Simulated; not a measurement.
All-electron atom: Se V in [Ar] 3d10 4s1 5s1 (not the ground configuration).

All-electron calculation, scalar-relativistic Kohn-Sham, LDA (Slater exchange, Perdew-Wang correlation), spin-polarised, spherical densities, finite nucleus; open shells are filled with parallel spins first; Fermi nuclear charge, rms radius 4.14 fm. Program: a radial shooting solver on a logarithmic mesh with Libxc functionals.

Energy parts (eV):
total: -65894.520
kinetic: 67221.219
electron-nucleus: -157195.342
Hartree: 26335.468
exchange-correlation: -2255.865

Orbitals (lengths in bohr, moments of r in powers of bohr; r(max) is where P^2 peaks; r(90%) holds 90 % of the orbital's charge):
\begin{tabular}{lrrrrrr}
orbital & occ. & eigenvalue (eV) & r(max) & <1/r> & <r^2> & r(90%) \\ \hline
1s up & 1 & -12544.79 & 0.02884 & 34.51 & 0.002623 & 0.0789 \\
1s down & 1 & -12544.61 & 0.02884 & 34.51 & 0.002623 & 0.0789 \\
2s up & 1 & -1664.685 & 0.1647 & 7.621 & 0.04540 & 0.303 \\
2s down & 1 & -1664.572 & 0.1647 & 7.621 & 0.04540 & 0.303 \\
2p up & 3 & -1473.078 & 0.1317 & 7.471 & 0.03590 & 0.280 \\
2p down & 3 & -1472.961 & 0.1317 & 7.471 & 0.03590 & 0.280 \\
3s up & 1 & -272.0470 & 0.5026 & 2.488 & 0.3800 & 0.857 \\
3s down & 1 & -271.8128 & 0.5026 & 2.490 & 0.3792 & 0.856 \\
3p up & 3 & -212.0457 & 0.5001 & 2.340 & 0.4067 & 0.901 \\
3p down & 3 & -211.7760 & 0.5000 & 2.342 & 0.4053 & 0.899 \\
3d up & 5 & -112.4585 & 0.4503 & 2.048 & 0.4799 & 1.03 \\
3d down & 5 & -112.0758 & 0.4500 & 2.055 & 0.4738 & 1.02 \\
4s up & 1 & -68.0741 & 1.396 & 0.8617 & 2.715 & 2.25 \\
4s down & 0 & -65.7968 & 1.388 & 0.8661 & 2.702 & 2.25 \\
5s up & 1 & -29.7120 & 3.141 & 0.4159 & 11.56 & 4.52 \\
5s down & 0 & -27.9076 & 3.172 & 0.4070 & 12.05 & 4.63 \\
\end{tabular}

The highest occupied level is 5s up at -29.712 eV. The configuration is held as typed, so some empty levels lie below it. The electron density at the nucleus is 4.008e+04 e/bohr^3 (large components only). Spin moment in Bohr magnetons: 2. The spin density at the nucleus is 54.17 e/bohr^3 (1s 0.30, 2s 0.09, 3s -0.26, 4s 42.02, 5s 12.02). Summed over all electrons, <r^2> = 22.55 bohr^2, which gives a Langevin (diamagnetic) susceptibility term of -17.9 x 10^-6 cm^3/mol. The density falls to 0.001 e/bohr^3 at r = 4.23 bohr.

The calculation behind this needed 0.19 s (wall time) on one thread (processor not recorded).
